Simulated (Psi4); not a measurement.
C₃H₅ (SMILES [CH2]C=C), doublet, at a GFN2-xTB geometry. Base run: PBE/6-311++G** in Psi4.

Input for Psi4:
```
memory 2 GB

molecule mol {
0 2
  C     1.219304   -0.012559   -0.151920
  C    -0.050356    0.420887    0.136223
  H     1.396419   -1.020277   -0.484940
  H     2.071795    0.634233   -0.055479
  H    -0.172892    1.445064    0.467704
  C    -1.174911   -0.358483    0.031830
  H    -2.150568    0.024173    0.268577
  H    -1.108971   -1.382263   -0.292658
}

set basis 6-311++g**
set reference uks

energy('pbe')
print_variables()
```

Each row names what was changed in the base input (with any setting that the change needs).

```tsv
change	ΔE vs base (mEh)	basis functions	orbitals kept	dipole (D)	SCF cycles
base	0.000	101	101	0.07	9
s_orthogonalization = symmetric	0.000	101	101	0.07	9
s_orthogonalization = partialcholesky	0.000	101	101	0.07	9
s_tolerance = 1e-3 (with s_orthogonalization canonical)	0.055	101	97	0.07	9
puream = off	-1.796	104	104	0.07	9
s_tolerance = 1e-5 (with s_orthogonalization canonical)	0.000	101	101	0.07	9
s_tolerance = 1e-2 (with s_orthogonalization canonical)	0.778	101	91	0.08	9
s_tolerance = 1e-4 (with s_orthogonalization canonical)	0.036	101	99	0.07	9
s_tolerance = 1e-6 (with s_orthogonalization canonical)	0.000	101	101	0.07	9
```

Open shells are given as the SCF converged; they aren't shown to be the lowest states, and a large step between rows can be another state.
